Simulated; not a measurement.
Calculated with an electronic-structure code (gas phase, PBE0-D4/def2-TZVP geometries, no zero-point term in ΔE). CCSD(T)/CBS adds triple-zeta CCSD(T) − MP2 to the extrapolated MP2 energy (def2 sets, frozen cores). This one scheme is used for every species. def2 core potentials past Kr. For Sn outer-core shells are correlated without core-valence functions, which leaves a few kJ/mol of doubt a bond. One conformer a species, not always the lowest.

Reaction (substitution at a C–O bond): `COCOC` + `[OH][SnH]([Cl])[Cl]` → `C[O][SnH]([Cl])[Cl]` + `COCO`

```json
{"level": "HF/def2-TZVPP", "ΔE (kJ/mol)": "14.0"}
{"level": "HF/CBS(def2)", "ΔE (kJ/mol)": "13.7"}
```

Problem. What does CCSD(T)/CBS give? (Best estimate.)

Solution. The program gave: +12.1 kJ/mol. The listed levels differ from it by 1.9, 1.6 kJ/mol.

Largest T1 diagnostic among the species: 0.013.

CCSD(T)/CBS has its own doubt, a few kJ/mol and more with outer-core shells, so smaller differences from it don't rank the levels.

Wall-clock times of runs on species here: PBE0-D4/def2-TZVP vibrational analysis (2 runs), 2.2 to 3.1 min each. They ran on 4 threads of Arm Neoverse V1 or Arm Neoverse V2. Shared hosts; development build.
